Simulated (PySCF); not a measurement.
PySCF input (HF/def2-TZVPD):

```python
from pyscf import gto, scf, dft

mol = gto.M(
    atom='''
    Li    0.00000000   -0.00000000   -0.00000000
    O     1.62138258   -0.35168834   -1.00715291
    H     1.84200744    0.04420976   -1.85788492
    H     2.38671291   -0.87454611   -0.74322500
    O     0.50523714    0.34040707    1.84276466
    H     1.25028902    0.85525258    2.17231057
    H     0.08407371   -0.05442721    2.61469914
    O    -0.92972264    1.53596501   -0.73712308
    H    -1.49500445    1.57421502   -1.51671408
    H    -0.97003550    2.40790793   -0.32816586
    O    -1.19689708   -1.52468374   -0.09848867
    H    -2.14199749   -1.55492149    0.08762851
    H    -0.95604565   -2.39769047   -0.42864836
    ''',
    basis='def2-tzvpd',
    charge=1,
    spin=0,
    verbose=4,
)

mf = scf.RHF(mol).density_fit(auxbasis='def2-universal-jkfit')
mf.conv_tol = 1e-9
mf.max_cycle = 100
mf.max_memory = 1500
mf.kernel()
if not mf.converged:
    mf = mf.newton()
    mf.kernel(mf.make_rdm1())
mf.analyze()
```

End of the output:

```
Extra cycle  E= -311.645611808127  delta_E= -1.19e-12  |g|= 5.98e-07  |ddm|= 2e-06
converged SCF energy = -311.645611808127
**** SCF Summaries ****
Total Energy =                        -311.645611808126603
Nuclear Repulsion Energy =             162.084336839597881
One-electron Energy =                 -745.425425475257953
Two-electron Energy =                  271.695476827533469
Two-electron Coulomb Energy =          309.193303874414141
DFT Exchange-Correlation Energy =      -37.497827046880673
HOMO-LUMO gap [eV] =                    16.257986048241108
**** MO energy ****
MO #1   energy= -20.7384744131678  occ= 2
MO #2   energy= -20.7384744129266  occ= 2
MO #3   energy= -20.7384741975254  occ= 2
MO #4   energy= -20.7384723295336  occ= 2
MO #5   energy= -2.51985423960289  occ= 2
MO #6   energy= -1.5275378526234   occ= 2
MO #7   energy= -1.52515295480408  occ= 2
MO #8   energy= -1.5248539964248   occ= 2
MO #9   energy= -1.5248539955083   occ= 2
MO #10  energy= -0.894891433104849 occ= 2
MO #11  energy= -0.891990430521904 occ= 2
MO #12  energy= -0.891932500955548 occ= 2
MO #13  energy= -0.891932499729678 occ= 2
MO #14  energy= -0.79431279181051  occ= 2
MO #15  energy= -0.775404020917817 occ= 2
MO #16  energy= -0.774287549371753 occ= 2
MO #17  energy= -0.774287549127119 occ= 2
MO #18  energy= -0.694395004778408 occ= 2
MO #19  energy= -0.686637973942566 occ= 2
MO #20  energy= -0.685508380968931 occ= 2
MO #21  energy= -0.685508380761532 occ= 2
MO #22  energy= -0.088038408585484 occ= 0
MO #23  energy= -0.0698625144285483 occ= 0
MO #24  energy= -0.0685771322960413 occ= 0
MO #25  energy= -0.0685771322534939 occ= 0
MO #26  energy= -0.018383277780875 occ= 0
MO #27  energy= -0.0183832777062261 occ= 0
MO #28  energy= -0.0178681852283152 occ= 0
MO #29  energy= -0.00141920163528146 occ= 0
MO #30  energy= -0.00020988208593517 occ= 0
MO #31  energy= 0.0301492935165986 occ= 0
MO #32  energy= 0.0301492935487513 occ= 0
MO #33  energy= 0.0318259120268958 occ= 0
MO #34  energy= 0.0341429033588047 occ= 0
MO #35  energy= 0.0418068424601029 occ= 0
MO #36  energy= 0.0418068426160807 occ= 0
MO #37  energy= 0.0451003173061818 occ= 0
MO #38  energy= 0.0489898039360246 occ= 0
MO #39  energy= 0.0782882468614279 occ= 0
MO #40  energy= 0.0782882469318015 occ= 0
MO #41  energy= 0.0831152312048265 occ= 0
MO #42  energy= 0.111091069829181  occ= 0
MO #43  energy= 0.120243782445181  occ= 0
MO #44  energy= 0.120243782612245  occ= 0
MO #45  energy= 0.140612147517644  occ= 0
MO #46  energy= 0.154039368613849  occ= 0
MO #47  energy= 0.162219075466484  occ= 0
MO #48  energy= 0.162219075771173  occ= 0
MO #49  energy= 0.176972863916698  occ= 0
MO #50  energy= 0.184658687913471  occ= 0
MO #51  energy= 0.184890396688934  occ= 0
MO #52  energy= 0.184890396799087  occ= 0
MO #53  energy= 0.211957999664272  occ= 0
MO #54  energy= 0.222989733813374  occ= 0
MO #55  energy= 0.223725084900417  occ= 0
MO #56  energy= 0.236388927397011  occ= 0
MO #57  energy= 0.236388927464239  occ= 0
MO #58  energy= 0.248306703342093  occ= 0
MO #59  energy= 0.249122454617711  occ= 0
MO #60  energy= 0.249122454923265  occ= 0
MO #61  energy= 0.249968546828191  occ= 0
MO #62  energy= 0.261015970400529  occ= 0
MO #63  energy= 0.27305693138501   occ= 0
MO #64  energy= 0.273056931503267  occ= 0
MO #65  energy= 0.27606192838013   occ= 0
MO #66  energy= 0.278463269336337  occ= 0
MO #67  energy= 0.291173655768572  occ= 0
MO #68  energy= 0.299182947098604  occ= 0
MO #69  energy= 0.2991829471492    occ= 0
MO #70  energy= 0.318342355484924  occ= 0
MO #71  energy= 0.32123209002824   occ= 0
MO #72  energy= 0.3212320905911    occ= 0
MO #73  energy= 0.338825561847124  occ= 0
MO #74  energy= 0.350526736650014  occ= 0
MO #75  energy= 0.350526736921765  occ= 0
MO #76  energy= 0.356888588992491  occ= 0
MO #77  energy= 0.362692989186396  occ= 0
MO #78  energy= 0.392472532822187  occ= 0
MO #79  energy= 0.419960355076245  occ= 0
MO #80  energy= 0.427416145049907  occ= 0
MO #81  energy= 0.427416145334301  occ= 0
MO #82  energy= 0.44590955053251   occ= 0
MO #83  energy= 0.459367097842693  occ= 0
MO #84  energy= 0.498851906110966  occ= 0
MO #85  energy= 0.501498159742492  occ= 0
MO #86  energy= 0.501498160205919  occ= 0
MO #87  energy= 0.536151642377545  occ= 0
MO #88  energy= 0.536151642849058  occ= 0
MO #89  energy= 0.542491567436818  occ= 0
MO #90  energy= 0.569875749335708  occ= 0
MO #91  energy= 0.577981041068645  occ= 0
MO #92  energy= 0.580214007311851  occ= 0
MO #93  energy= 0.580214007560585  occ= 0
MO #94  energy= 0.596850049818063  occ= 0
MO #95  energy= 0.606624540733981  occ= 0
MO #96  energy= 0.640042719525992  occ= 0
MO #97  energy= 0.640042719600682  occ= 0
MO #98  energy= 0.707201759616263  occ= 0
MO #99  energy= 0.721997860297563  occ= 0
MO #100 energy= 0.721997860731676  occ= 0
MO #101 energy= 0.743094851339982  occ= 0
MO #102 energy= 0.749736395606469  occ= 0
MO #103 energy= 0.749736396286857  occ= 0
MO #104 energy= 0.811219885269218  occ= 0
MO #105 energy= 0.8310957630861    occ= 0
MO #106 energy= 0.837428516361201  occ= 0
MO #107 energy= 0.869469338126116  occ= 0
[...]
```

It need not be the lowest isomer of its formula.
